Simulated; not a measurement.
One change: `O[SiH]1OC[SiH2]1` becomes `[SiH3][SiH]1OC[SiH2]1`.

PBE0-D4/def2-TZVP geometries, multiplicity 1. Each molecule was computed in one conformer, which needn't be the lowest.

```tsv
property	`O[SiH]1OC[SiH2]1`
HOMO energy (B3LYP/def2-TZVPP) / eV	-7.41
HOMO–LUMO gap (B3LYP/def2-TZVPP) / eV	6.99
LUMO energy (B3LYP/def2-TZVPP) / eV	-0.42
HOMO energy (ωB97M-V/def2-TZVPP) / eV	-9.66
size of the dipole moment (ωB97M-V/def2-TZVPP) / D	0.70
HOMO–LUMO gap (PBE/def2-TZVPP) / eV	5.33
```

Give the same properties after the change, and the shifts. (Estimate.)

Computed: 
```
                                          property  `[SiH3][SiH]1OC[SiH2]1`  shift
               HOMO energy (B3LYP/def2-TZVPP) / eV                    -7.16   0.25
             HOMO–LUMO gap (B3LYP/def2-TZVPP) / eV                     6.20  -0.79
               LUMO energy (B3LYP/def2-TZVPP) / eV                    -0.97  -0.55
             HOMO energy (ωB97M-V/def2-TZVPP) / eV                    -9.34   0.32
size of the dipole moment (ωB97M-V/def2-TZVPP) / D                     1.29   0.59
               HOMO–LUMO gap (PBE/def2-TZVPP) / eV                     4.55  -0.78
```

With PBE0 the HOMO rises by 0.24 eV and the LUMO falls by 0.59 eV, so the gap narrows by about 0.83 eV. PBE moves the HOMO by 0.19 eV and ωB97M-V by 0.32 eV. The zero-point energy changes by 27.3 kJ/mol with +6 modes. Dipoles are sizes alone; their direction can turn.

Positive LUMOs are unbound, so they and the gaps depend on the basis.

B3LYP here is the variant with VWN-RPA as its local correlation; programs differ in this.

Wall times of runs on species here (11 to 13 atoms): PBE0-D4/def2-TZVPP single point (2 runs), 1.9 to 4.8 s each; B97M-V/def2-TZVPP single point (2 runs), 4 to 6.5 s each; wB97M-V/def2-TZVPP single point (2 runs), 5.5 to 18 s each; PBE0-D4/def2-TZVP relaxation (2 runs), 17 to 49 s each; PBE0-D4/def2-TZVP vibrational analysis (2 runs), 85 s to 2.5 min each. They ran on 4 threads of Arm Neoverse V1 or Intel Xeon 6975P-C (where recorded). Some hosts were shared, so the times are rough. The program was a development build.
